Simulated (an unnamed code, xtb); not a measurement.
One start, two levels: C2H8OSi (intended: SMILES CO[SiH2]C), force-field geometry of the drawing.

```xyz
12

C     -0.7046     1.6170    -0.5527
O      0.5433     1.2948     0.0084
Si     0.8759    -0.3779    -0.2939
C      0.0460    -1.4335     1.0044
H     -0.6967     1.4942    -1.6591
H     -0.9169     2.6854    -0.3432
H     -1.5262     1.0226    -0.0929
H      0.4046    -0.7758    -1.6304
H      2.3280    -0.5970    -0.2250
H      0.3006    -2.4991     0.8307
H      0.4001    -1.1278     2.0102
H     -1.0538    -1.3028     0.9437
```
Charge 0, spin multiplicity 1.

With GFN2-xTB as run in xtb the first stationary point (minimum) lies 9.75 kcal/mol below the start; the intended bonds are there; point group C1.

**Question.** What does B3LYP (VWN5)/def2-TZVP, restricted (unnamed code) give from the same start?

**Answer.** The same connectivity: the first stationary point (minimum) lies 5.72 kcal/mol below the start; the intended bonds are there; point group C1.
Bond lengths (Å): C1–O2 1.417, C1–H5 1.096, C1–H6 1.091, C1–H7 1.095, O2–Si3 1.650, Si3–C4 1.872, Si3–H8 1.490, Si3–H9 1.480, C4–H10 1.094, C4–H11 1.092, C4–H12 1.093; angles (°): O2–C1–H5 111.6, O2–C1–H6 108.2, O2–C1–H7 111.4, H5–C1–H6 108.5, H5–C1–H7 108.6, H6–C1–H7 108.4, C1–O2–Si3 125.1, O2–Si3–C4 113.0, O2–Si3–H8 109.4, O2–Si3–H9 105.3, C4–Si3–H8 108.9, C4–Si3–H9 110.5, H8–Si3–H9 109.7, Si3–C4–H10 109.9 (the first ones only). B3LYP (VWN5): Another start of this set ends 0.69 kcal/mol lower at this level (same bonds; that end against this one: another conformation, C–O–Si–C torsions 180° against 70°; Cs). Bonds are judged by distance (1.2 times the sum of covalent radii, 1.32 for bridging hydrogen, 1.5 where pieces are held stiffly; atoms across a flat four-ring of two O, N, S or halogen bridges, and doubly bridged s-block atoms, are not joined).
